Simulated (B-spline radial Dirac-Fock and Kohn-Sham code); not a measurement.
**Es⁶⁺: photoemission with 6160 eV photons**

System: the Es⁶⁺ ion in the configuration [Rn] 5f7.

Input of the calculation (task.json; shells as n, l, electrons):

```json
{"items": [{
  "Z": 99,
  "q": 6,
  "cfg": [[1, 0, 2], [2, 0, 2], [2, 1, 6], [3, 0, 2], [3, 1, 6], [3, 2, 10], [4, 0, 2], [4, 1, 6], [4, 2, 10], [4, 3, 14], [5, 0, 2], [5, 1, 6], [5, 2, 10], [5, 3, 7], [6, 0, 2], [6, 1, 6]],
  "A": 252,
  "rrms": 5.8505,
  "do": ["binding", "quiet", "photo", "scan"],
  "hv": [35.3, 88.6, 124.0, 125.0, 272.0, 294.0, 360.0, 721.0, 1010.0, 1120.0, 1320.0, 1580.0, 1900.0, 2170.0, 2920.0, 4390.0, 4870.0, 6160.0, 13300.0, 20900.0, 22900.0, 36200.0, 37300.0]
}]}
```

Command: `python xray_run.py task.json out`

The computed values come from a radial atomic solver: a relativistic central-field model (Hartree-Slater potential of the initial state, Latter tail, multipole expansion of the photon field, Dirac-Fock thresholds). The asymmetry parameter β is from the dipole term alone. Kinetic energies are from the vacuum level. Open shells are spread statistically over j, without multiplet splitting.

| subshell | electrons | binding (eV) | kinetic (eV) | σ (kb) | β |
| --- | --- | --- | --- | --- | --- |
| 3p3/2 | 4 | 5370.3 | 789.7 | 45.5 | 1.02 |
| 3d3/2 | 4 | 4719.9 | 1440.1 | 65.8 | 0.91 |
| 3d5/2 | 6 | 4471.6 | 1688.4 | 87.0 | 1.10 |
| 4s | 2 | 1989.2 | 4170.8 | 4.14 | 1.67 |
| 4p1/2 | 2 | 1794.0 | 4366.0 | 5.41 | 1.65 |
| 4p3/2 | 4 | 1440.3 | 4719.7 | 12.7 | 1.64 |
| 4d3/2 | 4 | 1133.4 | 5026.6 | 12.5 | 1.40 |
| 4d5/2 | 6 | 1070.3 | 5089.7 | 16.5 | 1.36 |
| 4f5/2 | 6 | 664.4 | 5495.6 | 5.00 | 1.03 |
| 4f7/2 | 8 | 647.5 | 5512.5 | 6.07 | 0.99 |
| 5s | 2 | 537.6 | 5622.4 | 1.24 | 1.69 |
| 5p1/2 | 2 | 455.6 | 5704.4 | 1.51 | 1.72 |
| 5p3/2 | 4 | 365.4 | 5794.6 | 3.32 | 1.70 |
| 5d3/2 | 4 | 242.0 | 5918.0 | 2.68 | 1.45 |
| 5d5/2 | 6 | 228.3 | 5931.7 | 3.49 | 1.38 |
| 5f5/2 | 3 | 94.80 | 6065.2 | 0.367 | 1.03 |
| 5f7/2 | 4 | 92.62 | 6067.4 | 0.440 | 0.98 |
| 6s | 2 | 147.5 | 6012.5 | 0.295 | 1.70 |
| 6p1/2 | 2 | 118.1 | 6041.9 | 0.323 | 1.73 |
| 6p3/2 | 4 | 99.30 | 6060.7 | 0.671 | 1.71 |

Branching ratios of the spin-orbit partners (statistical value in brackets): 3d 1.32 (1.50), 4p 2.36 (2.00), 4d 1.32 (1.50), 4f 1.21 (1.33), 5p 2.19 (2.00), 5d 1.30 (1.50), 5f 1.20 (1.33), 6p 2.08 (2.00).

Run: 4.9 s of CPU time on 1 thread of Neoverse-V1 (shared host), peak memory 0.40 GiB.
